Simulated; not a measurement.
Values are calculated unless marked as measured or tabulated.
All-electron atom: Es3+ in [Xe] 4f14 5d10 5f10 6s1 6p6 6d1 (not the ground configuration). Code: a radial shooting solver on a logarithmic mesh with Libxc functionals. Model: scalar-relativistic Kohn-Sham, XLYP, spin-polarised, spherical densities, finite nucleus; open shells are filled with parallel spins first (spin-orbit coupling, left out, can overturn this in heavy ions); Fermi nuclear charge, rms radius 5.85 fm (estimated from 0.836 A^(1/3) + 0.57 fm).

Normalised radial functions P(r) = r R(r), r in bohr:

```
   r/bohr * 6p up, o 6d up (the largest magnitude, 0.893, reaches the edge; | marks zero, & curves that meet)
 0.002393                             &
 0.003269                             o*
 0.004466                             o*
 0.006102                             o*
 0.008336                             o *
  0.01139                             o  *
  0.01543                             o   *
  0.02108                             |o   *
  0.02881                             | o  *
  0.03935                             |  o*
  0.05376                             *   o
  0.07345                        *    |    o
   0.1003                     *       |   o
    0.136                          *  o
   0.1858                        o    |     *
   0.2538                      o      |         *
   0.3467                           o *
   0.4737               *             |      o
   0.6471                  *          |         o
   0.8841                             |o        *
    1.198                 o           |                          *
    1.637       o                     |                          *
    2.236       o                     |              *
    3.055               o             |    *
    4.174                       o     |*
    5.702                            o*
     7.79                             &
```

6p up: eigenvalue -56.018 eV, 4 radial nodes at r = 0.0539, 0.153, 0.348, 0.772 bohr, <r> = 1.54 bohr, 90 % of the charge inside 2.22 bohr. 6d up: eigenvalue -25.751 eV, 3 radial nodes at r = 0.140, 0.367, 0.914 bohr, <r> = 2.25 bohr, 90 % of the charge inside 3.32 bohr.

The calculation behind this took 0.36 s of wall time on one thread (processor not recorded).
